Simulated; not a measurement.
Reactions of CH₅BFNSi (`BN1[SiH2]C1F`).

Calculated with an electronic-structure code (gas phase, PBE0-D4/def2-TZVP geometries, no zero-point term in ΔE). CCSD(T)/CBS adds triple-zeta CCSD(T) − MP2 to the extrapolated MP2 energy (def2 sets, frozen cores). This one scheme is used for every species. DFT in def2-TZVPP. For Ge outer-core shells are correlated without core-valence functions, which leaves a few kJ/mol of doubt a bond. Scalar relativity is left out up to krypton. One conformer a species, not always the lowest.

| reaction | PBE-D4 (eV) | ωB97X-V (eV) |
| --- | --- | --- |
| `BN1[SiH2]C1F` + `[CH3][GeH2][F]` → `[BH2][GeH2][F]` + `CN1[SiH2]C1F` | 2.07 | 2.09 |
| `BN1[SiH2]C1F` + `O[SiH2]S[SiH3]` → `BO[SiH2]S[SiH3]` + `FC1N[SiH2]1` | 0.02 | -0.03 |
| `BN1[SiH2]C1F` + `C[SiH](F)P` → `BP[SiH](C)F` + `FC1N[SiH2]1` | 0.82 | 0.91 |
| `BN1[SiH2]C1F` + `N=CCl` → `B/N=C\Cl` + `FC1N[SiH2]1` | -0.03 | 0.15 |
| `BN1[SiH2]C1F` + `O[SiH]([SiH3])Cl` → `BO[SiH]([SiH3])Cl` + `FC1N[SiH2]1` | 0.04 | -0.02 |
| `BN1[SiH2]C1F` + `O[SiH](O)F` → `BO[SiH](O)F` + `FC1N[SiH2]1` | 0.07 | 0.01 |
| `BN1[SiH2]C1F` + `S[CH2][GeH3]` → `BS[CH2][GeH3]` + `FC1N[SiH2]1` | 0.16 | 0.26 |

Give the CCSD(T)/CBS values in the same order. (Best estimate.)

Computed: 2.15, -0.02, 0.90, 0.16, -0.01, 0.03, 0.25 eV.

Largest T1 diagnostic: 0.015, for `BP[SiH](C)F`.

Wall times of runs on species here (5 to 12 atoms): PBE-D4/def2-TZVPP single point (17 runs), 1.1 to 4.4 s each on 2 to 4 threads; CCSD(T)/def2-TZVPP single point (17 runs), 2.9 s to 4 min each on 2 to 4 threads, plus one NVIDIA H100 GPU for one of the runs. They ran on various Arm Neoverse and Intel Xeon processors (where recorded). Some hosts and some GPUs were shared with other jobs. The program was a development build.
